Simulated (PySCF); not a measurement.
**[Cu(NCH)3]2+: pyramidal angle as a parameter**

[Cu(NCH)3]2+: Cu(II) (d9), charge +2. The structure is a model geometry with rigid ligands and bond lengths from ionic radii, not a minimum; coordination trigonal planar, point group D3h, metal–donor distances 1.97 Å.

```
10

Cu    0.0000    0.0000    0.0000
N     1.9700    0.0000    0.0000
C     3.1200    0.0000    0.0000
H     4.2000    0.0000    0.0000
N    -0.9850    1.7061    0.0000
C    -1.5600    2.7020    0.0000
H    -2.1000    3.6373    0.0000
N    -0.9850   -1.7061    0.0000
C    -1.5600   -2.7020    0.0000
H    -2.1000   -3.6373    0.0000
```

Method (PySCF 2.14, density fitting): CASSCF(9,5) with orbitals averaged over all microstates of the shell, strongly contracted NEVPT2 on the averaged canonical orbitals; basis x2c-TZVPall on the metal, x2c-SVPall elsewhere; spin-free X2C; gas phase; spin-orbit coupling by state interaction with the mean-field operator over all roots.

The angle between each bond and z grows from 90° (planar).

| pyramidal angle | group | ground | next state (NEVPT2) / cm⁻¹ | orbital energies above the lowest (NEVPT2 fit) / cm⁻¹ | μeff(300 K) / μB |
| --- | --- | --- | --- | --- | --- |
| 90.0° | D3h | 2E' | 2A1' 5063 | 0 0 765 5828 5828 | 3.00 |
| 95.0° | C3v | ? | ? | ? | ? |
| 100.0° | C3v | 2E | 2A1 5234 | 0 0 468 5701 5701 | 2.92 |
| 105.0° | C3v | 2E | 2A1 5434 | 0 0 163 5597 5597 | 2.82 |
| 110.0° | C3v | 2E | 2E 5541 | 0 152 152 5692 5692 | 2.68 |

Q: Fill in the row at 95.0°.

A: ground: 2E; next state (NEVPT2) / cm⁻¹: 2A1 5106; orbital energies above the lowest (NEVPT2 fit) / cm⁻¹: 0 0 686 5792 5792; μeff(300 K) / μB: 2.98.

At 90.0°, 95.0°, 100.0°, 105.0°, 110.0° the ground state is orbitally degenerate, so the regular structure would distort there (Jahn–Teller).

The geometry is a model, and the complex may not exist in this form. NEVPT2 lifts 2E'' from 4547 to 5828 cm⁻¹; on the d shell alone such lifts tend to overshoot.

Run times: 5 timed runs behind this (inputs of 10 atoms) took 4.7 to 5.5 s of wall time each (median 4.8 s), on one thread of Intel Xeon 6975P-C. The hosts were shared with other jobs, which can slow a run.
